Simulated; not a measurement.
Level of theory: the program with B3LYP-D3(BJ)/def2-TZVP. In this run the bonds changed from the drawn structure [SiH2]=C1C=[SiH]1. No frequencies were computed at this level; a stability line speaks of the orbitals, not of the geometry.

Input:
```yaml
crystal:
  periodic: [false, false, false]
  atoms:
    - { symbol: Si, position_ang: [1.19389, 0.664956, -0.971752] }
    - { symbol: C, position_ang: [0.147437, 0.503523, 0.46805] }
    - { symbol: C, position_ang: [-1.267828, 0.471122, 0.460979] }
    - { symbol: Si, position_ang: [-0.520264, -1.077968, 0.996173] }
    - { symbol: H, position_ang: [0.476053, 0.215264, -2.192252] }
    - { symbol: H, position_ang: [2.398009, -0.19099, -0.826764] }
    - { symbol: H, position_ang: [-1.896173, 0.586985, -0.409807] }
    - { symbol: H, position_ang: [-0.531124, -1.172893, 2.475372] }
basis:
  gaussian: { orbitals: def2-tzvp }
hamiltonian:
  xc: b3lyp
  dispersion: d3bj
relax:
  max_steps: 150
```

Output:

```
[...]
relax step   7: F+E_penalty+E_count = -17892.70334103 eV  Δ(F+E_penalty+E_count) = -4.223e-2 eV  max|allowed force component| = 4.049e-1 eV/Å  Δτ_max = 0.0537 Å  (33 SCF iters, accepted)
these checks for a lower state are left out or cut short: starts, cluster_reference, orbital_swaps, neighbouring_geometries, increment
1058 factors; their error is unknown
mean field evaluation 96: about -17892.3102 eV, gradient 1.2e-1 eV
mean field -17892.35875544 eV, -657.5320563859 hartree, gradient 9.7e-6 eV, S^2 0.000000; 0 other end points of the search recorded, 0 dependent functions left out
reference -17892.35902963 eV, -657.5320664623 hartree; 22, 22 occupied and 138, 138 virtual orbitals, 1058 factors
relax step   8: F+E_penalty+E_count = -17892.75383372 eV  Δ(F+E_penalty+E_count) = -5.049e-2 eV  max|allowed force component| = 3.710e-1 eV/Å  Δτ_max = 0.0984 Å  (34 SCF iters, accepted)
these checks for a lower state are left out or cut short: starts, cluster_reference, orbital_swaps, neighbouring_geometries, increment
1058 factors; their error is unknown
mean field -17892.42443090 eV, -657.5344699147 hartree, gradient 9.1e-6 eV, S^2 0.000000; 0 other end points of the search recorded, 0 dependent functions left out
reference -17892.42470828 eV, -657.5344801084 hartree; 22, 22 occupied and 138, 138 virtual orbitals, 1058 factors
relax step   9: F+E_penalty+E_count = -17892.81901644 eV  Δ(F+E_penalty+E_count) = -6.518e-2 eV  max|allowed force component| = 8.636e-1 eV/Å  Δτ_max = 0.1998 Å  (38 SCF iters, accepted)
these checks for a lower state are left out or cut short: starts, cluster_reference, orbital_swaps, neighbouring_geometries, increment
1058 factors; their error is unknown
mean field -17892.46405621 eV, -657.5359261181 hartree, gradient 8.9e-6 eV, S^2 0.000000; 0 other end points of the search recorded, 0 dependent functions left out
reference -17892.46433086 eV, -657.5359362113 hartree; 22, 22 occupied and 138, 138 virtual orbitals, 1058 factors
relax step  10: F+E_penalty+E_count = -17892.85948537 eV  Δ(F+E_penalty+E_count) = -4.047e-2 eV  max|allowed force component| = 1.042e0 eV/Å  Δτ_max = 0.1946 Å  (37 SCF iters, accepted)
these checks for a lower state are left out or cut short: starts, cluster_reference, orbital_swaps, neighbouring_geometries, increment
1058 factors; their error is unknown
mean field -17892.39937281 eV, -657.5335490469 hartree, gradient 1.4e-5 eV, S^2 0.000000; 0 other end points of the search recorded, 0 dependent functions left out
reference -17892.39964874 eV, -657.5335591872 hartree; 22, 22 occupied and 138, 138 virtual orbitals, 1058 factors
relax step  11: F+E_penalty+E_count = -17892.80139262 eV  Δ(F+E_penalty+E_count) = +5.809e-2 eV  max|allowed force component| = 1.992e0 eV/Å  Δτ_max = 0.2000 Å  (37 SCF iters, rejected (line search))
these checks for a lower state are left out or cut short: starts, cluster_reference, orbital_swaps, neighbouring_geometries, increment
1058 factors; their error is unknown
mean field evaluation 128: about -17892.4973 eV, gradient 5.1e-3 eV
mean field -17892.54645418 eV, -657.5389541877 hartree, gradient 8.8e-6 eV, S^2 0.000000; 0 other end points of the search recorded, 0 dependent functions left out
reference -17892.54672917 eV, -657.5389642931 hartree; 22, 22 occupied and 138, 138 virtual orbitals, 1058 factors
relax step  12: F+E_penalty+E_count = -17892.94623028 eV  Δ(F+E_penalty+E_count) = -8.674e-2 eV  max|allowed force component| = 3.201e-1 eV/Å  Δτ_max = 0.0972 Å  (38 SCF iters, accepted)
these checks for a lower state are left out or cut short: starts, cluster_reference, orbital_swaps, neighbouring_geometries, increment
1058 factors; their error is unknown
mean field -17892.58295914 eV, -657.5402957199 hartree, gradient 1.2e-5 eV, S^2 0.000000; 0 other end points of the search recorded, 0 dependent functions left out
reference -17892.58323584 eV, -657.5403058886 hartree; 22, 22 occupied and 138, 138 virtual orbitals, 1058 factors
relax step  13: F+E_penalty+E_count = -17892.98568339 eV  Δ(F+E_penalty+E_count) = -3.945e-2 eV  max|allowed force component| = 2.291e-1 eV/Å  Δτ_max = 0.0974 Å  (33 SCF iters, accepted)
these checks for a lower state are left out or cut short: starts, cluster_reference, orbital_swaps, neighbouring_geometries, increment
1058 factors; their error is unknown
mean field -17892.63318814 eV, -657.5421416017 hartree, gradient 7.6e-6 eV, S^2 0.000000; 0 other end points of the search recorded, 0 dependent functions left out
reference -17892.63346341 eV, -657.5421517177 hartree; 22, 22 occupied and 138, 138 virtual orbitals, 1058 factors
relax step  14: F+E_penalty+E_count = -17893.04090445 eV  Δ(F+E_penalty+E_count) = -5.522e-2 eV  max|allowed force component| = 7.267e-1 eV/Å  Δτ_max = 0.1463 Å  (38 SCF iters, accepted)
these checks for a lower state are left out or cut short: starts, cluster_reference, orbital_swaps, neighbouring_geometries, increment
1058 factors; their error is unknown
mean field -17892.72350422 eV, -657.5454606565 hartree, gradient 8.7e-6 eV, S^2 0.000000; 0 other end points of the search recorded, 0 dependent functions left out
reference -17892.72377586 eV, -657.5454706391 hartree; 22, 22 occupied and 138, 138 virtual orbitals, 1058 factors
relax step  15: F+E_penalty+E_count = -17893.13854871 eV  Δ(F+E_penalty+E_count) = -9.764e-2 eV  max|allowed force component| = 8.793e-1 eV/Å  Δτ_max = 0.1953 Å  (37 SCF iters, accepted)
these checks for a lower state are left out or cut short: starts, cluster_reference, orbital_swaps, neighbouring_geometries, increment
1058 factors; their error is unknown
mean field evaluation 160: about -17892.9136 eV, gradient 2.6e-1 eV
mean field -17892.91371158 eV, -657.5524506480 hartree, gradient 7.8e-6 eV, S^2 0.000000; 0 other end points of the search recorded, 0 dependent functions left out
reference -17892.91397951 eV, -657.5524604942 hartree; 22, 22 occupied and 138, 138 virtual orbitals, 1058 factors
relax step  16: F+E_penalty+E_count = -17893.33345871 eV  Δ(F+E_penalty+E_count) = -1.949e-1 eV  max|allowed force component| = 7.650e-1 eV/Å  Δτ_max = 0.1964 Å  (37 SCF iters, accepted)
these checks for a lower state are left out or cut short: starts, cluster_reference, orbital_swaps, neighbouring_geometries, increment
1058 factors; their error is unknown
mean field -17893.16798080 eV, -657.5617948696 hartree, gradient 7.3e-6 eV, S^2 0.000000; 0 other end points of the search recorded, 0 dependent functions left out
reference -17893.16824492 eV, -657.5618045759 hartree; 22, 22 occupied and 138, 138 virtual orbitals, 1058 factors
relax step  17: F+E_penalty+E_count = -17893.57718117 eV  Δ(F+E_penalty+E_count) = -2.437e-1 eV  max|allowed force component| = 7.151e-1 eV/Å  Δτ_max = 0.1965 Å  (38 SCF iters, accepted)
these checks for a lower state are left out or cut short: starts, cluster_reference, orbital_swaps, neighbouring_geometries, increment
1058 factors; their error is unknown
mean field -17893.40298454 eV, -657.5704310978 hartree, gradient 6.7e-6 eV, S^2 0.000000; 0 other end points of the search recorded, 0 dependent functions left out
reference -17893.40324716 eV, -657.5704407489 hartree; 22, 22 occupied and 138, 138 virtual orbitals, 1058 factors
relax step  18: F+E_penalty+E_count = -17893.80066049 eV  Δ(F+E_penalty+E_count) = -2.235e-1 eV  max|allowed force component| = 6.127e-1 eV/Å  Δτ_max = 0.1954 Å  (32 SCF iters, accepted)
these checks for a lower state are left out or cut short: starts, cluster_reference, orbital_swaps, neighbouring_geometries, increment
1058 factors; their error is unknown
mean field -17893.46980364 eV, -657.5728866544 hartree, gradient 1.1e-5 eV, S^2 0.000000; 0 other end points of the search recorded, 0 dependent functions left out
reference -17893.47006363 eV, -657.5728962087 hartree; 22, 22 occupied and 138, 138 virtual orbitals, 1058 factors
relax step  19: F+E_penalty+E_count = -17893.85499935 eV  Δ(F+E_penalty+E_count) = -5.434e-2 eV  max|allowed force component| = 9.217e-1 eV/Å  Δτ_max = 0.1949 Å  (39 SCF iters, accepted)
these checks for a lower state are left out or cut short: starts, cluster_reference, orbital_swaps, neighbouring_geometries, increment
1058 factors; their error is unknown
mean field evaluation 192: about -17893.5179 eV, gradient 3.5e-3 eV
mean field -17893.51788333 eV, -657.5746535503 hartree, gradient 1.0e-5 eV, S^2 0.000000; 0 other end points of the search recorded, 0 dependent functions left out
reference -17893.51814330 eV, -657.5746631042 hartree; 22, 22 occupied and 138, 138 virtual orbitals, 1058 factors
relax step  20: F+E_penalty+E_count = -17893.90833521 eV  Δ(F+E_penalty+E_count) = -5.334e-2 eV  max|allowed force component| = 3.575e-1 eV/Å  Δτ_max = 0.1994 Å  (32 SCF iters, accepted)
these checks for a lower state are left out or cut short: starts, cluster_reference, orbital_swaps, neighbouring_geometries, increment
1058 factors; their error is unknown
mean field -17893.55103889 eV, -657.5758719946 hartree, gradient 1.7e-5 eV, S^2 0.000000; 0 other end points of the search recorded, 0 dependent functions left out
reference -17893.55129955 eV, -657.5758815739 hartree; 22, 22 occupied and 138, 138 virtual orbitals, 1058 factors
relax step  21: F+E_penalty+E_count = -17893.93980891 eV  Δ(F+E_penalty+E_count) = -3.147e-2 eV  max|allowed force component| = 2.389e-1 eV/Å  Δτ_max = 0.1729 Å  (32 SCF iters, accepted)
these checks for a lower state are left out or cut short: starts, cluster_reference, orbital_swaps, neighbouring_geometries, increment
1058 factors; their error is unknown
mean field -17893.53265544 eV, -657.5751964154 hartree, gradient 1.0e-5 eV, S^2 0.000000; 0 other end points of the search recorded, 0 dependent functions left out
reference -17893.53291700 eV, -657.5752060274 hartree; 22, 22 occupied and 138, 138 virtual orbitals, 1058 factors
relax step  22: F+E_penalty+E_count = -17893.92639080 eV  Δ(F+E_penalty+E_count) = +1.342e-2 eV  max|allowed force component| = 8.162e-1 eV/Å  Δτ_max = 0.0696 Å  (33 SCF iters, rejected (line search))
these checks for a lower state are left out or cut short: starts, cluster_reference, orbital_swaps, neighbouring_geometries, increment
1058 factors; their error is unknown
mean field -17893.55831306 eV, -657.5761393156 hartree, gradient 6.7e-6 eV, S^2 0.000000; 0 other end points of the search recorded, 0 dependent functions left out
reference -17893.55857336 eV, -657.5761488813 hartree; 22, 22 occupied and 138, 138 virtual orbitals, 1058 factors
relax step  23: F+E_penalty+E_count = -17893.94754600 eV  Δ(F+E_penalty+E_count) = -7.737e-3 eV  max|allowed force component| = 4.367e-2 eV/Å  Δτ_max = 0.0339 Å  (34 SCF iters, accepted)
these checks for a lower state are left out or cut short: starts, cluster_reference, orbital_swaps, neighbouring_geometries, increment
1058 factors; their error is unknown
mean field -17893.55845190 eV, -657.5761444178 hartree, gradient 9.1e-6 eV, S^2 0.000000; 0 other end points of the search recorded, 0 dependent functions left out
reference -17893.55871201 eV, -657.5761539766 hartree; 22, 22 occupied and 138, 138 virtual orbitals, 1058 factors
relax step  24: F+E_penalty+E_count = -17893.94797917 eV  Δ(F+E_penalty+E_count) = -4.332e-4 eV  max|allowed force component| = 2.116e-2 eV/Å  Δτ_max = 0.0131 Å  (35 SCF iters, accepted)
these checks for a lower state are left out or cut short: starts, cluster_reference, orbital_swaps, neighbouring_geometries, increment
1058 factors; their error is unknown
mean field evaluation 224: about -17893.5083 eV, gradient 7.9e-4 eV
mean field -17893.55869110 eV, -657.5761532082 hartree, gradient 9.0e-6 eV, S^2 0.000000; 0 other end points of the search recorded, 0 dependent functions left out
reference -17893.55895132 eV, -657.5761627711 hartree; 22, 22 occupied and 138, 138 virtual orbitals, 1058 factors
relax step  25: F+E_penalty+E_count = -17893.94814923 eV  Δ(F+E_penalty+E_count) = -1.701e-4 eV  max|allowed force component| = 1.587e-2 eV/Å  Δτ_max = 0.0070 Å  (34 SCF iters, accepted)
these checks for a lower state are left out or cut short: starts, cluster_reference, orbital_swaps, neighbouring_geometries, increment
1058 factors; their error is unknown
mean field -17893.55884050 eV, -657.5761586984 hartree, gradient 9.1e-6 eV, S^2 0.000000; 0 other end points of the search recorded, 0 dependent functions left out
reference -17893.55910069 eV, -657.5761682605 hartree; 22, 22 occupied and 138, 138 virtual orbitals, 1058 factors
relax step  26: F+E_penalty+E_count = -17893.94816373 eV  Δ(F+E_penalty+E_count) = -1.450e-5 eV  max|allowed force component| = 8.839e-3 eV/Å  Δτ_max = 0.0037 Å  (35 SCF iters, accepted)
1058 factors; their error is unknown
mean field evaluation 256: about -17893.5588 eV, gradient 3.4e-5 eV
mean field -17893.55884050 eV, -657.5761586984 hartree, gradient 5.9e-5 eV, S^2 0.000000; 1 other end points of the search recorded, 0 dependent functions left out
reference -17893.55910069 eV, -657.5761682605 hartree; 22, 22 occupied and 138, 138 virtual orbitals, 1058 factors
Total energy: -17893.94842393 eV, -657.5904756255 hartree
Atom 0 at     1.056507    -0.103845    -0.776893 Å, force     0.001419     0.006670     0.003447 eV/Å
Atom 1 at    -0.356155     0.881071    -0.181157 Å, force    -0.000183     0.003652    -0.005117 eV/Å
Atom 2 at    -1.447155     0.513663     0.352219 Å, force     0.002817    -0.007512     0.000118 eV/Å
Atom 3 at    -0.474586    -1.255922     0.649964 Å, force    -0.007140     0.002498     0.008839 eV/Å
Atom 4 at     1.006759    -0.295236    -2.238581 Å, force     0.000661     0.001466     0.000543 eV/Å
Atom 5 at     2.387212     0.348525    -0.325834 Å, force    -0.000946    -0.003207    -0.002769 eV/Å
Atom 6 at    -2.446222     0.828190     0.591299 Å, force     0.002890    -0.001198    -0.001138 eV/Å
Atom 7 at     0.273642    -0.916445     1.928980 Å, force     0.000481    -0.002368    -0.003923 eV/Å
Dipole moment:    -0.005116     0.088918    -0.108885 e Å
```

Cost: roughly 2.3 core-minutes.
